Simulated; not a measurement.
Molecule: CH7N2Si, net charge 0, doublet state. It need not be the lowest isomer of its formula. 
Structure (B3LYP-D3(BJ)/def2-TZVP minimum search):
```
Si
N 1 1.7223
H 2 1.0050 1 123.32
H 2 1.0086 3 113.12 1 168.77
N 1 1.7334 2 105.34 3 147.65
H 5 1.0089 1 119.89 2 -59.76
H 5 1.0090 6 110.72 1 145.97
C 1 1.8885 2 114.71 3 -96.86
H 8 1.0907 1 110.55 2 60.85
H 8 1.0922 9 107.96 1 -122.03
H 8 1.0944 9 108.36 10 -117.70
```
Charge 0, spin multiplicity 2.

Basis-set convergence of Hartree-Fock and CCSD(T) correlation energies (hartree) with the program. Cores are frozen in the correlated levels unless marked. UHF or UKS for open shells. Spin-orbit coupling is left out. No relativistic terms.

| basis | functions | E(HF) | E(corr, CCSD(T)) |
|---|---|---|---|
| cc-pV(D+d)Z | 100 | -439.81217 | -0.63436 |
| cc-pV(T+d)Z | 227 | -439.88619 | -0.77970 |
| cc-pV(Q+d)Z | 439 | -439.90207 | -0.82508 |

Extrapolating the two largest sets (X = 3 and 4) as X^-3: E(corr) = (64·(-0.82508) - 27·(-0.77970))/37 = -0.8582 Eh, an estimate of the basis-set limit. The largest set recovers 96.1 % of it, the smallest 73.9 %.
